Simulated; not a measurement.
Values are calculated unless marked as measured or tabulated.
Rf+, 103 electrons, occupied as [Rn] 5f14 6d2 7s1 (not the ground configuration). Code: a radial shooting solver on a logarithmic mesh with Libxc functionals. Model: scalar-relativistic Kohn-Sham, PBE, spin-unpolarised, spherical densities, point nucleus.

Normalised radial functions P(r) = r R(r), r in bohr:

| r | 5f |
|---|---|
| 0.0004846 | 0.0000 |
| 0.0007768 | 0.0000 |
| 0.001245 | 0.0000 |
| 0.001997 | 0.0000 |
| 0.003201 | 0.0000 |
| 0.005132 | 0.0000 |
| 0.008228 | 0.0002 |
| 0.01319 | 0.0009 |
| 0.02115 | 0.0043 |
| 0.0339 | 0.0200 |
| 0.05435 | 0.0788 |
| 0.08784 | 0.2474 |
| 0.1408 | 0.5197 |
| 0.2258 | 0.5614 |
| 0.3619 | -0.1053 |
| 0.5803 | -0.9846 |
| 0.9303 | -1.0268 |
| 1.491 | -0.5192 |
| 2.391 | -0.1483 |
| 3.833 | -0.0217 |
| 6.146 | -0.0011 |
| 9.853 | 0.0000 |

5f: eigenvalue -24.513 eV, 1 radial node at r = 0.344 bohr, <r> = 0.941 bohr, 90 % of the charge inside 1.48 bohr.

Run time: the run behind this took 0.24 s on one thread (processor not recorded).
